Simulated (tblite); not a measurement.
Compound: C₄H₁₆N₂Si₂.
SMILES with atom numbers: `[CH3:1][N:2]([CH3:3])[Si@@H:4]([CH3:5])[N:6]([CH3:7])[SiH3:8]` (hydrogens: H9, H10, H11 on C1; H12, H13, H14 on C3; H15 on Si4; H16, H17, H18 on C5; H19, H20, H21 on C7; H22, H23, H24 on Si8)

Computed with GFN2-xTB (tblite), gas phase: L-BFGS steps from a force-field or distance-geometry start until the largest atomic force falls under 0.01 eV/Å.

Step 41: E = -709.8442 eV
```
atom  x, y, z in Å  |  force x, y, z in eV/Å
C1      1.6864   -1.5839   -0.3627   -0.048   0.007   0.009
N2      1.3961   -0.1710   -0.3340   -0.008   0.016   0.002
C3      2.5743    0.6161   -0.5988   -0.021   0.018  -0.012
Si4     0.1207    0.4362    0.6573    0.021   0.012   0.024
C5     -0.1046    2.2727    0.2272    0.001   0.016   0.001
N6     -1.2973   -0.4996    0.2640    0.022  -0.009  -0.051
C7     -1.6397   -0.5636   -1.1461   -0.016  -0.008  -0.039
Si8    -2.5601   -0.8083    1.4025   -0.008  -0.030  -0.033
H9      2.3873   -1.8689    0.4293    0.024  -0.038   0.015
H10     2.1325   -1.8453   -1.3260    0.005  -0.028  -0.017
H11     0.7657   -2.1435   -0.2353   -0.039  -0.019   0.048
H12     3.3092    0.5365    0.2107    0.038   0.002  -0.003
H13     2.3005    1.6582   -0.7216    0.009   0.035   0.032
H14     3.0435    0.2693   -1.5227    0.024  -0.001  -0.013
H15     0.2840    0.2594    2.1113    0.030   0.016  -0.033
H16    -0.1971    2.4178   -0.8457   -0.004   0.013   0.010
H17     0.7211    2.8855    0.5749   -0.022  -0.028   0.015
H18    -1.0085    2.6555    0.6903   -0.001  -0.016  -0.006
H19    -0.7396   -0.6992   -1.7434    0.002   0.022   0.012
H20    -2.1409    0.3493   -1.4815   -0.004  -0.007  -0.016
H21    -2.3080   -1.4041   -1.3293   -0.012  -0.002  -0.015
H22    -3.4630   -1.7657    0.7600    0.002  -0.033   0.002
H23    -3.3243    0.4022    1.7314   -0.020   0.024   0.046
H24    -1.9501   -1.3860    2.5957    0.023   0.041   0.019
```

Step 42: E = -709.8451 eV
```
atom  x, y, z in Å  |  force x, y, z in eV/Å
C1      1.6851   -1.5852   -0.3622   -0.040   0.005   0.017
N2      1.3968   -0.1716   -0.3331   -0.010   0.012   0.001
C3      2.5747    0.6160   -0.5988   -0.021   0.017  -0.001
Si4     0.1195    0.4361    0.6566    0.031   0.006   0.003
C5     -0.1054    2.2729    0.2275   -0.001  -0.006   0.004
N6     -1.2977   -0.5004    0.2614    0.043  -0.007  -0.024
C7     -1.6388   -0.5632   -1.1486   -0.012  -0.009  -0.028
Si8    -2.5586   -0.8093    1.4024    0.015  -0.003  -0.024
H9      2.3870   -1.8710    0.4298    0.016  -0.032  -0.012
H10     2.1276   -1.8495   -1.3275   -0.005  -0.016   0.016
H11     0.7628   -2.1413   -0.2301   -0.032  -0.025   0.039
H12     3.3107    0.5356    0.2109    0.024   0.002  -0.032
H13     2.2977    1.6577   -0.7181    0.022   0.035   0.030
H14     3.0427    0.2728   -1.5256    0.014  -0.001   0.016
H15     0.2813    0.2624    2.1106    0.032   0.011  -0.024
H16    -0.1971    2.4194   -0.8448    0.004   0.017  -0.005
H17     0.7204    2.8828    0.5784   -0.009  -0.009   0.012
H18    -1.0092    2.6562    0.6893   -0.015  -0.014   0.007
H19    -0.7394   -0.6983   -1.7463    0.023   0.026   0.010
H20    -2.1392    0.3503   -1.4816   -0.019  -0.001  -0.031
H21    -2.3046   -1.4044   -1.3331   -0.040  -0.012  -0.017
H22    -3.4604   -1.7677    0.7644   -0.019  -0.056  -0.015
H23    -3.3230    0.4019    1.7299   -0.019   0.019   0.046
H24    -1.9446   -1.3825    2.5960    0.019   0.041   0.014
```

Question: Estimate the geometry and energy of step 43. (The exact step hangs on the optimiser's Hessian estimate; all steps are aligned on step 42, rigid shifts and turns removed.)

Answer: E = -709.8461 eV, largest force 0.077 eV/Å
```
atom  x, y, z in Å  |  force x, y, z in eV/Å
C1      1.6839   -1.5867   -0.3611   -0.020  -0.003   0.021
N2      1.3976   -0.1724   -0.3333   -0.006   0.002  -0.001
C3      2.5751    0.6162   -0.5985   -0.010   0.012   0.009
Si4     0.1188    0.4355    0.6547    0.026  -0.001  -0.021
C5     -0.1073    2.2725    0.2283   -0.007  -0.023   0.003
N6     -1.2974   -0.5022    0.2569    0.046  -0.006   0.006
C7     -1.6392   -0.5630   -1.1528   -0.005  -0.007  -0.011
Si8    -2.5559   -0.8093    1.4015    0.030   0.024  -0.011
H9      2.3860   -1.8734    0.4319    0.001  -0.019  -0.037
H10     2.1255   -1.8545   -1.3270   -0.023  -0.004   0.048
H11     0.7601   -2.1400   -0.2253   -0.019  -0.024   0.026
H12     3.3116    0.5356    0.2119    0.008   0.002  -0.056
H13     2.2950    1.6576   -0.7146    0.033   0.030   0.024
H14     3.0441    0.2758   -1.5267    0.000   0.004   0.038
H15     0.2799    0.2642    2.1079    0.033   0.004  -0.007
H16    -0.1994    2.4216   -0.8431    0.013   0.020  -0.018
H17     0.7184    2.8794    0.5825    0.006   0.011   0.010
H18    -1.0109    2.6548    0.6902   -0.028  -0.011   0.018
H19    -0.7404   -0.6967   -1.7508    0.037   0.026   0.002
H20    -2.1392    0.3513   -1.4827   -0.032   0.002  -0.042
H21    -2.3036   -1.4048   -1.3381   -0.056  -0.016  -0.019
H22    -3.4590   -1.7691    0.7702   -0.029  -0.067  -0.026
H23    -3.3186    0.4041    1.7297   -0.013   0.004   0.039
H24    -1.9367   -1.3768    2.5958    0.012   0.041   0.004
```

The energy changes by -0.0010 eV. The first-order estimate −F·Δx gives -0.0013 eV and the mean of the old and new forces, exact on a quadratic surface, -0.0010 eV. The step makes an angle of 71° with the force vector and moves no atom by more than 0.010 Å.

What follows is the cost of the whole relaxation. Hardware: Arm Neoverse N1, one thread, no GPU (shared host). Cost: 2.4 s.
